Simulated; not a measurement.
Worked example: C2HF3Sn + C2H2I → C2HF2Sn + C2H2FI

Gas-phase species: C2HF3Sn `C#[C][Sn]([F])([F])[F]`, singlet; C2H2I `[H]/[C]=C\I`, doublet; C2HF2Sn `C#[C][Sn]([F])[F]`, doublet; C2H2FI `F/C=C/I`, singlet. A radical takes F: the energy is the difference in strength between the Sn–F bond broken and the C–F bond made.

Shapes, held fixed at every level: PBE0-D4/def2-TZVP. Programs: an electronic-structure code. The zero-point and thermal change to 298 K, harmonic and unscaled (PBE0-D4/def2-TZVP), is +8.5 kJ/mol.

At B2PLYP/def2-TZVPP; 1 Eh = 2625.50 kJ/mol:

| species | energy (Eh) |
| --- | --- |
| C2HF3Sn | -590.409953 |
| C2H2I | -374.805192 |
| C2HF2Sn | -490.512797 |
| C2H2FI | -474.714054 |

**Question.** Work out ΔH(298 K) of the reaction at this level.

**Answer.** 
1. Products less reactants: (-490.512797) + (-474.714054) − [(-590.409953) + (-374.805192)] = -0.011706 Eh = -30.7 kJ/mol.
2. With the thermal change: -30.7 + (+8.5) = -22.2 kJ/mol.

Other levels give -40.3 (PBE-D4/def2-TZVPP) to -3.6 kJ/mol (HF/def2-SVP). No measured value is set beside it here. Spin contamination: C2H2I (⟨S²⟩ up to 0.98). Open shells run unrestricted. For atoms past krypton def2 sets carry core potentials with scalar relativity. Outer-core shells of I, Sn are correlated, in sets that cover them unevenly.

Run times: 36 timed runs behind this (inputs of 5 to 7 atoms) took 1.7 s to 1.7 min of wall time each (median 4.6 s), on 2 to 4 threads of Arm Neoverse V1 or Intel Xeon at 2.8 GHz (where recorded). Some hosts were shared, so the times are rough. The program was a development build.
